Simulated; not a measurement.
The numbers below are computed, except where a source is named.
All-electron atom: the astatine ion At17+ in [Xe] 4f14.

Code: a radial shooting solver on a logarithmic mesh with Libxc functionals. Model: Dirac Kohn-Sham, PBE, spin-unpolarised, spherical densities, finite nucleus; Fermi nuclear charge, rms radius 5.5391 fm.

Energy parts (eV):
part                       energy
total                  -621071.73
kinetic                 732691.69
electron-nucleus      -1555143.66
Hartree                 212324.65
exchange-correlation    -10944.41

Orbitals (lengths in bohr, moments of r in powers of bohr; <r^-3> diverges for s and p1/2):
orbital  occ.  eigenvalue (eV)      <r^2>  <r^-3>  small-component weight
1s1/2       2        -96034.48  0.0003254       -                1.06e-01
2s1/2       2        -17692.04   0.004855       -                2.46e-02
2p1/2       2        -17037.23   0.003394       -                2.48e-02
2p3/2       4        -14437.17   0.004570   26580                2.15e-02
3s1/2       2        -4583.669    0.03139       -                8.35e-03
3p1/2       2        -4285.231    0.02840       -                8.31e-03
3p3/2       4        -3698.427    0.03465    6379                7.37e-03
3d3/2       4        -3209.889    0.02628    1125                7.26e-03
3d5/2       6        -3086.349    0.02796   903.3                7.01e-03
4s1/2       2        -1344.958     0.1482       -                2.94e-03
4p1/2       2        -1213.412     0.1493       -                2.84e-03
4p3/2       4        -1065.936     0.1786    1615                2.48e-03
4d3/2       4        -851.8382     0.1820   262.4                2.28e-03
4d5/2       6        -824.1538     0.1916   205.7                2.19e-03
4f5/2       6        -544.6389     0.1948   47.92                1.86e-03
4f7/2       8        -537.9223     0.1998   45.31                1.82e-03
5s1/2       2        -512.8240     0.6266       -                9.50e-04
5p1/2       2        -462.5153     0.6775       -                8.82e-04
5p3/2       4        -426.0908     0.7858   407.1                7.90e-04
5d3/2       0        -348.1000     0.9342   59.87                6.71e-04
5d5/2       0        -341.7939     0.9700   47.49                6.53e-04
6s1/2       0        -269.4692      1.999       -                4.20e-04

The highest occupied level is 5p3/2 at -426.09 eV. The density falls to 0.001 e/bohr^3 at r = 1.84 bohr. For comparison, the ionisation energy in NIST's Atomic Spectra Database is 452 eV (theoretical). In exact Kohn-Sham theory the highest level is minus the ionisation energy, but local and semilocal functionals leave it too shallow, through self-interaction and a potential that decays too fast; potentials with the right tail come closer. The electron density at the nucleus is 3.504e+06 e/bohr^3.

Cost: the calculation behind this took 0.14 s (wall time) on one thread (processor not recorded).
